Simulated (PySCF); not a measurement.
Predicted spectroscopic data

Computational details: geometry from GFN2-xTB, NMR shieldings at PBE0/pcSseg-1/GIAO, in PySCF (averaged over atoms made equivalent by symmetry, fast rotation or ring inversion, non-relativistic Hamiltonian, no solvent, one conformer).

Referencing at the same level of theory: 1H, 13C against TMS. Splittings of carbon signals by F and P are missing where no couplings were computed. Where no couplings were computed, multiplicities follow the n + 1 count of equivalent neighbours, and m marks all less simple cases (inequivalent or close neighbours, rings, F or P nearby). Shifts are as computed. Against solution values, carbons near 30 ppm lie about +3 ppm off and those near 130 ppm about +5 ppm. Of 1211 compounds with measured shifts, 218 miss one by over three times the rms of a fit or turn the order of signals round; such compounds aren't used in these exercises.

Compound 1 (C5H2F4NP). 1H NMR (400 MHz, computed): δ 2.85 (m, 2H). 13C{1H} NMR (computed): δ 261.2 (C), 157.9 (C), 129.6 (C), 120.0 (C), 17.7 (CH2). Structure: `C(C#N)P=C=C(F)C(F)(F)F`.

Compound 2 (C5H4F4). 1H NMR (400 MHz, computed): δ 7.58 (m, 1H), 6.25 (m, 1H), 6.04 (m, 1H), 5.67 (m, 1H). 13C{1H} NMR (computed): δ 166.9 (CH), 140.9 (C), 131.9 (C), 126.0 (CH2), 115.1 (CH). Structure: `C=C(/C=C/F)C(F)(F)F`.

Run times: of two timed runs behind this (PBE0/pcSseg-1 NMR shielding; inputs of 13 atoms), the shorter took 28 s of wall time and the longer 33 s, on one thread of Arm Neoverse V2 (where recorded). Some hosts were shared, so the times are rough.
